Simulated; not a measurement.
Harmonic frequencies (cm⁻¹) at PBE0-D4/def2-TZVP from the program: 102, 160, 201, 247, 307, 604, 614, 753, 773, 869, 913, 992, 1056, 1062, 1116, 1230, 1243, 1322, 1358, 1402, 1454, 1480, 1489, 1496, 2190, 2201, 3041, 3042, 3055, 3071, 3102, 3118, 3120.

Each molecule was computed in one conformer, which needn't be the lowest.

Task: Which molecule is it?
A. `CCC[AsH2]`
B. `C[As](C)C`
C. `CC[AsH]C`
D. `C[Si]1([SiH2]F)[AlH][GaH]1`

Result: A.

Wall times of runs on species here: PBE0-D4/def2-TZVP vibrational analysis (4 runs), 70 s to 3.4 min each. They ran on 2 to 4 threads of various AMD EPYC and Intel Xeon processors, plus one NVIDIA H100 GPU for one of the runs. Shared hosts and GPUs; development build.
